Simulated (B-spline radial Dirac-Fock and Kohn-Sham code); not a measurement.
# Scattering functions of Bk⁹³⁺

System: the Bk⁹³⁺ ion in the configuration [He] 2s2.

Calculated with an atomic code on a B-spline grid, using relativistic Hartree-Fock (Dirac-Fock) wave functions, averaged over the configuration. f₀ is the Fourier transform of the spherical electron density, S the Waller-Hartree incoherent function, and s = sin θ/λ.

| s (Å⁻¹) | f₀ | S |
| --- | --- | --- |
| 0 | 4.000 | 0.000 |
| 0.08 | 4.000 | 0.001 |
| 0.1 | 4.000 | 0.001 |
| 0.12 | 3.999 | 0.001 |
| 0.14 | 3.999 | 0.002 |
| 0.17 | 3.999 | 0.003 |
| 0.2 | 3.998 | 0.004 |
| 0.24 | 3.997 | 0.006 |
| 0.29 | 3.996 | 0.008 |
| 0.34 | 3.994 | 0.011 |
| 0.41 | 3.992 | 0.016 |
| 0.49 | 3.988 | 0.023 |
| 0.59 | 3.983 | 0.033 |
| 0.7 | 3.976 | 0.047 |
| 0.84 | 3.966 | 0.067 |
| 1.01 | 3.951 | 0.096 |
| 1.2 | 3.932 | 0.135 |
| 1.44 | 3.902 | 0.191 |
| 1.72 | 3.862 | 0.268 |
| 2.06 | 3.805 | 0.374 |
| 2.47 | 3.725 | 0.517 |
| 2.95 | 3.618 | 0.700 |
| 3.53 | 3.474 | 0.931 |

f₀ starts at the number of electrons, 4. The sum of ⟨r²⟩ over the electrons is 0.006552 bohr².
